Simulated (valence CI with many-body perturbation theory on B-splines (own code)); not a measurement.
**E1 transitions of Th⁵⁹⁺**

Level of theory: relativistic CI+MBPT: three valence electrons over a frozen Dirac-Fock core [Ar] 3d10, a basis of 11 s, 11 p, 9 d, 7 f, 5 g, 2 h, 1 i functions for each j, with the one-electron correlation potential Σ1, the two-electron term Σ2, the three-electron term Σ3, Breit, model QED; selected CI, second order for the rest (own B-spline code, finite nucleus).

No measured spectrum was set against this ion. As an estimate, large intervals hold to a few tenths of a per cent, small ones and those within an open d or f shell to about a per cent.

Lines 101 to 150 of 281 in falling wavelength, among levels below 1146.9 eV, chosen from the strongest by gf and those to the six lowest levels. Wavelengths and rates use the calculated energies. Electric multipoles are in the length gauge, E1 and E2 with the static RPA response of the core. Weak lines are less certain than strong ones. Lines between different terms over intervals too small for the method are left out, as are lines whose strength nearly cancels. The highest levels of a list are the least certain.

Levels are named by their leading jj configuration (3d3/2^4 stands for four electrons in 3d with j = 3/2), which in mixed levels can hold well under half, so a name can repeat and another be missing. Letters in brackets count levels of one name in rising energy.

```tsv
λ vac (nm)	Upper	Lower	A (s⁻¹)	S (a.u.)
4.468	(4s 4p1/2 4f5/2) J=5/2 [b]	(4s 4p1/2 4d3/2) J=3/2 [b]	3.20e+11	8.46e-02
4.462	(4p1/2 4p3/2 4d5/2) J=7/2 [b]	(4p1/2 4p3/2^2) J=5/2	1.09e+12	3.82e-01
4.458	(4p1/2 4p3/2 4d5/2) J=5/2 [b]	(4p1/2 4p3/2^2) J=5/2	1.73e+11	4.55e-02
4.456	(4s 4p1/2 4d5/2) J=5/2 [a]	(4s 4p1/2 4p3/2) J=3/2 [a]	7.20e+11	1.89e-01
4.456	(4s 4p1/2 4f5/2) J=3/2	(4s 4p1/2 4d3/2) J=3/2 [b]	1.28e+11	2.24e-02
4.443	(4s 4p3/2 4d5/2) J=3/2 [b]	(4s 4p3/2^2) J=1/2	6.78e+11	1.17e-01
4.442	(4s 4p3/2 4d5/2) J=5/2 [b]	(4s 4p3/2^2) J=3/2	1.37e+12	3.56e-01
4.432	(4s 4p3/2 4d5/2) J=7/2 [a]	(4s 4p3/2^2) J=5/2	6.81e+11	2.34e-01
4.432	(4p1/2 4p3/2 4d5/2) J=5/2 [b]	(4p1/2 4p3/2^2) J=3/2	1.27e+12	3.28e-01
4.415	(4s 4p3/2 4d5/2) J=3/2 [a]	(4s 4p3/2^2) J=5/2	1.42e+11	2.42e-02
4.410	(4s 4p1/2 4f5/2) J=3/2	(4s 4p1/2 4d3/2) J=1/2	4.06e+11	6.88e-02
4.405	(4s^2 4f5/2) J=5/2	(4s^2 4d3/2) J=3/2	3.88e+11	9.82e-02
4.385	(4p1/2 4p3/2 4d5/2) J=3/2 [b]	(4p1/2 4p3/2^2) J=5/2	9.34e+10	1.56e-02
4.381	(4s 4p1/2 4d5/2) J=5/2 [b]	(4s 4p1/2 4p3/2) J=5/2	1.56e+11	3.88e-02
4.346	(4s 4p1/2 4d5/2) J=3/2	(4s 4p1/2 4p3/2) J=5/2	2.69e+10	4.36e-03
4.268	(4s 4p3/2 4d5/2) J=7/2 [b]	(4s 4p3/2^2) J=5/2	7.79e+11	2.39e-01
4.252	(4p1/2^2 4f5/2) J=5/2	(4p1/2^2 4d3/2) J=3/2	5.76e+11	1.31e-01
4.252	(4s 4p1/2 4f5/2) J=7/2	(4s 4p1/2 4d3/2) J=5/2	4.75e+11	1.44e-01
4.221	(4s 4p1/2 4f5/2) J=5/2 [a]	(4s 4p1/2 4d3/2) J=3/2 [a]	5.56e+11	1.24e-01
4.208	(4s 4p1/2 4d5/2) J=5/2 [b]	(4s 4p1/2 4p3/2) J=3/2 [a]	1.08e+10	2.38e-03
4.177	(4s 4p1/2 4d5/2) J=3/2	(4s 4p1/2 4p3/2) J=3/2 [a]	9.05e+10	1.30e-02
4.167	(4s 4p1/2 4f5/2) J=5/2 [b]	(4s 4p1/2 4d3/2) J=5/2	1.32e+11	2.84e-02
4.059	(4s 4p3/2 4d5/2) J=5/2 [b]	(4s 4p3/2^2) J=5/2	8.21e+10	1.63e-02
3.518	(4s^2 4f5/2) J=5/2	(4s 4p1/2 4p3/2) J=3/2 [b]	7.46e+10	9.62e-03
3.370	(4s^2 4f5/2) J=5/2	(4s 4p1/2 4p3/2) J=5/2	4.30e+08	4.87e-05
3.267	(4s^2 4f5/2) J=5/2	(4s 4p1/2 4p3/2) J=3/2 [a]	3.26e+09	3.37e-04
3.211	(4s^2 4f7/2) J=7/2	(4s 4p1/2 4p3/2) J=5/2	5.04e+09	6.59e-04
3.077	(4s 4p1/2 4p3/2) J=3/2 [a]	(4s^2 4p1/2) J=1/2	2.45e+10	1.41e-03
3.060	(4p1/2 4p3/2 4d5/2) J=7/2 [a]	(4s 4p1/2 4d5/2) J=5/2 [b]	1.51e+11	1.71e-02
3.052	(4s 4p3/2 4d5/2) J=5/2 [a]	(4s^2 4d5/2) J=5/2	6.04e+11	5.08e-02
3.024	(4s 4p3/2^2) J=5/2	(4s^2 4p3/2) J=3/2	9.71e+11	7.95e-02
3.015	(4p1/2 4p3/2 4d5/2) J=3/2 [a]	(4s 4p1/2 4d5/2) J=3/2	1.29e+12	6.96e-02
3.002	(4p1/2 4p3/2 4d5/2) J=7/2 [a]	(4s 4p1/2 4d5/2) J=7/2	1.53e+11	1.64e-02
2.998	(4p1/2 4p3/2^2) J=3/2	(4s 4p1/2 4p3/2) J=1/2	1.86e+12	9.89e-02
2.998	(4s 4p3/2 4d5/2) J=7/2 [a]	(4s^2 4d5/2) J=5/2	3.83e+11	4.07e-02
2.991	(4s 4p3/2 4d5/2) J=3/2 [a]	(4s^2 4d5/2) J=5/2	3.60e+11	1.90e-02
2.986	(4p1/2 4p3/2 4d5/2) J=5/2 [a]	(4s 4p1/2 4d5/2) J=5/2 [b]	1.28e+12	1.01e-01
2.981	(4p1/2 4p3/2^2) J=3/2	(4s 4p1/2 4p3/2) J=3/2 [b]	3.49e+11	1.82e-02
2.970	(4p1/2 4p3/2 4d5/2) J=9/2	(4s 4p1/2 4d5/2) J=7/2	1.48e+12	1.92e-01
2.969	(4p1/2 4p3/2^2) J=5/2	(4s 4p1/2 4p3/2) J=3/2 [b]	1.75e+12	1.36e-01
2.958	(4p1/2 4p3/2 4d3/2) J=5/2 [a]	(4s 4p1/2 4d3/2) J=5/2	7.50e+11	5.74e-02
2.941	(4p1/2 4p3/2 4d5/2) J=7/2 [a]	(4s 4p1/2 4d5/2) J=5/2 [a]	2.05e+12	2.06e-01
2.937	(4p1/2 4p3/2 4d3/2) J=3/2 [a]	(4s 4p1/2 4d3/2) J=5/2	5.11e+11	2.55e-02
2.935	(4p3/2^3) J=3/2	(4s 4p3/2^2) J=3/2	5.11e+12	2.55e-01
2.930	(4p1/2 4p3/2 4d5/2) J=5/2 [a]	(4s 4p1/2 4d5/2) J=7/2	4.41e+11	3.29e-02
2.922	(4s 4p3/2 4d5/2) J=7/2 [b]	(4s^2 4d5/2) J=5/2	2.88e+12	2.83e-01
2.922	(4p1/2 4p3/2 4d3/2) J=3/2 [b]	(4s 4p1/2 4d3/2) J=3/2 [b]	5.43e+11	2.67e-02
2.921	(4s 4p3/2 4d3/2) J=3/2 [b]	(4s^2 4d3/2) J=3/2	2.20e+12	1.08e-01
2.914	(4p1/2 4p3/2^2) J=1/2	(4s 4p1/2 4p3/2) J=1/2	8.16e+11	1.99e-02
2.911	(4p1/2 4p3/2 4d5/2) J=5/2 [b]	(4s 4p1/2 4d5/2) J=3/2	7.38e+11	5.39e-02
```

Timing: the calculation behind this took 2.5 min of wall time on one thread of Intel Xeon Platinum 8259CL (Skylake/Cascade Lake). The host was shared with other jobs, which can slow a run.
